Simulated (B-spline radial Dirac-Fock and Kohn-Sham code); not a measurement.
**Cf⁷⁺: photoemission with 9790 eV photons**

System: californium as Cf⁷⁺, configuration 1s2 2s2 2p6 3s2 3p6 3d10 4s2 4p6 4d10 4f14 5s2 5p6 5d10 5f5 6s2 6p6.

The computed values come from a B-spline atomic structure program: independent-particle photoionisation in a Dirac-Hartree-Slater potential with a Latter tail, all multipoles, thresholds from Dirac-Fock ΔSCF. The asymmetry parameter β is from the dipole term alone. Kinetic energies are from the vacuum level. Open shells are spread statistically over j, without multiplet splitting.

The last column is dσ/dΩ = σ/(4π) · [1 + β P₂(cos θ)] at θ = 90° from the polarisation vector of linearly polarised light.

```
  subshell  electrons  binding (eV)  kinetic (eV)  σ (kb)     β  dσ/dΩ (kb/sr)
   M1 (3s)          2        6891.6        2898.4    5.64  1.70         0.0677
M2 (3p1/2)          2        6477.4        3312.6    8.58  1.50          0.171
M3 (3p3/2)          4        5249.2        4540.8    18.0  1.59          0.298
M4 (3d3/2)          4        4608.9        5181.1    16.1  1.30          0.450
M5 (3d5/2)          6        4372.2        5417.8    20.4  1.25          0.608
   N1 (4s)          2        1943.3        7846.7    1.89  1.75         0.0186
N2 (4p1/2)          2        1752.3        8037.7    2.52  1.68         0.0324
N3 (4p3/2)          4        1419.0        8371.0    4.78  1.74         0.0486
N4 (4d3/2)          4        1118.0        8672.0    3.50  1.42         0.0801
N5 (4d5/2)          6        1058.1        8731.9    4.42  1.28          0.127
N6 (4f5/2)          6         660.0        9130.0   0.799  0.90         0.0350
N7 (4f7/2)          8         644.1        9145.9   0.953  0.85         0.0435
   O1 (5s)          2         541.4        9248.6   0.540  1.76        0.00511
O2 (5p1/2)          2         461.3        9328.7   0.669  1.70        0.00803
O3 (5p3/2)          4         376.6        9413.4    1.23  1.77         0.0112
O4 (5d3/2)          4         255.4        9534.6   0.762  1.44         0.0169
O5 (5d5/2)          6         242.4        9547.6   0.955  1.27         0.0276
O6 (5f5/2)       2.14         112.6        9677.4  0.0455  0.89        0.00201
O7 (5f7/2)       2.86         110.6        9679.4  0.0539  0.84        0.00249
   P1 (6s)          2         162.4        9627.6   0.132  1.76        0.00124
P2 (6p1/2)          2         133.0        9657.0   0.150  1.70        0.00177
P3 (6p3/2)          4         114.2        9675.8   0.268  1.78        0.00239
```

Branching ratios of the spin-orbit partners (statistical value in brackets): 3p 2.10 (2.00), 3d 1.27 (1.50), 4p 1.90 (2.00), 4d 1.26 (1.50), 4f 1.19 (1.33), 5p 1.83 (2.00), 5d 1.25 (1.50), 5f 1.18 (1.33), 6p 1.79 (2.00).

Run: 6.1 s of CPU time on 1 thread of Neoverse-V2 (shared host), peak memory 0.41 GiB.
